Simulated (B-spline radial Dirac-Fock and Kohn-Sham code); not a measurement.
## X-ray form factors of plutonium in several charge states

Model: Dirac-Fock orbitals of the configuration average with a finite nucleus. Program: a radial atomic solver.

Configurations: Pu⁷⁰⁺ [Ar] 3d6; Pu⁷¹⁺ [Ar] 3d5; Pu⁷³⁺ [Ar] 3d3; Pu⁷⁴⁺ [Ar] 3d2; Pu⁷⁵⁺ [Ar] 3d1. The first column is f₀ of Pu⁷⁰⁺, the others are differences from it.

```csv
s (Å⁻¹),Pu⁷⁰⁺,Δ Pu⁷¹⁺,Δ Pu⁷³⁺,Δ Pu⁷⁴⁺,Δ Pu⁷⁵⁺
0,24.000,-1.000,-3.000,-4.000,-5.000
0.1,23.977,-0.998,-2.995,-3.994,-4.992
0.2,23.906,-0.994,-2.982,-3.976,-4.970
0.3,23.790,-0.986,-2.959,-3.946,-4.933
0.4,23.628,-0.975,-2.927,-3.904,-4.881
0.5,23.422,-0.961,-2.887,-3.851,-4.816
0.7,22.886,-0.926,-2.782,-3.713,-4.645
0.9,22.198,-0.880,-2.649,-3.537,-4.427
1.1,21.379,-0.827,-2.491,-3.328,-4.169
1.4,19.958,-0.735,-2.220,-2.970,-3.725
```

Values without a named source are computed, but for edge energies of neutral atoms, which are taken from tables.
